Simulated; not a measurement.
Spin polarisation of the 6d1 shell in Th+. Start: [Rn] 6d(up 0.5, down 0.5) 7s2; electrons of 6d are moved from spin down to spin up, other shells keep equal spins. All-electron calculation, scalar-relativistic Kohn-Sham, PBE, spin-polarised, spherical densities, point nucleus. Program: a radial shooting solver on a logarithmic mesh with Libxc functionals.

moment (Bohr magnetons)  E - E(0) (eV)  e(6d up) (eV)  e(6d down) (eV)  7s down minus up (eV)  6p down minus up (eV)  6s down minus up (eV)
0                                0.000         -9.522           -9.522                  0.000                  0.000                  0.000
0.25                            -0.009         -9.589           -9.452                  0.108                  0.100                  0.054
0.5                             -0.034         -9.653           -9.380                  0.216                  0.200                  0.109
0.75                            -0.077         -9.715           -9.305                  0.324                  0.300                  0.163
1                               -0.137         -9.774           -9.227                  0.433                  0.400                  0.218

At moment 1 the spin-polarisation energy is -0.137 eV and the 6d exchange splitting 0.547 eV, that is 0.547 eV per Bohr magneton; E = -I m^2/4 would give I = 0.547 eV.

Timing: 5 timed runs behind this took 0.54 to 0.62 s of wall time each (median 0.57 s), on one thread (processor not recorded).
